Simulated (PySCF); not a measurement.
Job file and geometry (Å, from GFN2-xTB) of an NMR shielding run on SMILES C(CC(C)C)C#CBBr, C$_{7}$H$_{12}$BBr, GIAO PBE0/pcSseg-1 NMR shielding, non-relativistic, gas phase in PySCF 2.14.0, density-fitted response routines; density fitting, a coarse starting grid and PySCF grid level 2 are the driver's defaults:

```
$ OMP_NUM_THREADS=1 python probes_run.py task.json out

{"job": {"kind": "nmr", "xc": "PBE0", "basis": "pcSseg-1"}, "charge": 0, "multiplicity": 1}
C     -1.967555     1.269522    -0.846444
C     -1.657956    -0.019475    -0.087811
C     -2.538170    -0.116751     1.157194
C     -0.181977    -0.097344     0.316467
C      0.761559    -0.234217    -0.884736
C      2.127885    -0.430879    -0.469489
C      3.273056    -0.598909    -0.113308
B      4.671582    -0.811677     0.357342
Br     5.021496    -0.928675     2.196948
H     -1.689481     2.136256    -0.249972
H     -3.031781     1.332431    -1.062143
H     -1.432392     1.313293    -1.792001
H     -1.886978    -0.871646    -0.739268
H     -2.351396    -1.046554     1.689969
H     -2.333791     0.712232     1.831524
H     -3.590309    -0.084858     0.883361
H      0.085195     0.796412     0.885193
H     -0.039272    -0.960635     0.971148
H      0.460659    -1.089881    -1.498464
H      0.718916     0.660426    -1.512269
H      5.571791    -0.912127    -0.388710
```

Q: Write the output of this run.

A: 
```
coarse grid: 78440 points
cycle   1  E = -2871.9081434507  dE = -2.548e-01  |g| = 8.218e-01  |ddm| = 4.493e+00
cycle   2  E = -2871.8980822138  dE =  1.006e-02  |g| = 6.274e-01  |ddm| = 1.066e+00
cycle   3  E = -2871.9602929502  dE = -6.221e-02  |g| = 2.517e-01  |ddm| = 6.895e-01
cycle   4  E = -2871.9723447731  dE = -1.205e-02  |g| = 1.185e-01  |ddm| = 2.532e-01
cycle   5  E = -2871.9759769299  dE = -3.632e-03  |g| = 1.366e-02  |ddm| = 1.038e-01
cycle   6  E = -2871.9760216641  dE = -4.473e-05  |g| = 3.330e-03  |ddm| = 1.482e-02
cycle   7  E = -2871.9760242149  dE = -2.551e-06  |g| = 8.263e-04  |ddm| = 3.389e-03
final grid: 167208 points
cycle   8  E = -2871.9761117261  dE = -6.742e-08  |g| = 9.738e-04  |ddm| = 4.388e-03
cycle   9  E = -2871.9761114414  dE =  2.846e-07  |g| = 1.418e-03  |ddm| = 2.126e-03
cycle  10  E = -2871.9761119289  dE = -4.875e-07  |g| = 3.962e-04  |ddm| = 1.332e-03
cycle  11  E = -2871.9761119677  dE = -3.877e-08  |g| = 2.702e-05  |ddm| = 2.950e-04
cycle  12  E = -2871.9761119679  dE = -1.664e-10  |g| = 7.460e-06  |ddm| = 3.019e-05
converged SCF energy = -2871.9761119679

GIAO shielding tensors (ppm)
atom      isotropic    diamagn.    paramagn.     s11        s22        s33       span
  0 C      164.502     248.399     -83.897    148.259    158.426    186.821     38.562
  1 C      153.657     246.908     -93.251    144.371    154.400    162.201     17.830
  2 C      160.402     246.629     -86.227    139.768    153.824    187.613     47.845
  3 C      143.953     252.253    -108.300    123.661    136.233    171.963     48.302
  4 C      163.689     254.050     -90.361    148.983    165.315    176.771     27.788
  5 C       39.305     264.870    -225.565    -25.768    -10.225    153.906    179.674
  6 C       88.213     258.846    -170.634     -4.167      2.449    266.356    270.522
  7 B       42.414     191.428    -149.014     -2.011     10.311    118.942    120.952
  8 Br    2002.468    3124.301   -1121.833   1141.928   2055.408   2810.070   1668.142
  9 H       31.243      31.195       0.048     28.060     29.113     36.555      8.495
 10 H       30.644      29.716       0.928     26.217     28.150     37.565     11.348
 11 H       30.450      31.158      -0.708     25.166     29.902     36.281     11.115
 12 H       30.396      33.261      -2.865     27.168     28.960     35.059      7.891
 13 H       30.517      30.241       0.277     26.025     28.499     37.028     11.003
 14 H       30.865      30.402       0.463     27.649     28.946     36.001      8.352
 15 H       30.562      29.005       1.557     26.051     28.021     37.613     11.562
 16 H       30.394      34.917      -4.523     26.750     31.055     33.376      6.626
 17 H       29.892      35.007      -5.115     24.618     30.872     34.185      9.568
 18 H       29.296      30.556      -1.260     23.837     29.718     34.332     10.494
 19 H       28.858      30.888      -2.030     22.823     30.548     33.203     10.380
 20 H       25.132      26.972      -1.840     23.190     23.784     28.421      5.231
```

Relativistic effects, spin–orbit coupling among them, are left out; they matter for Br and for the light atoms bonded to it.

Size and cost of the density-fitted run: 237 basis functions, 52 s wall time on 1 thread of an Arm Neoverse V2, shared host; peak memory 1.1 GiB.
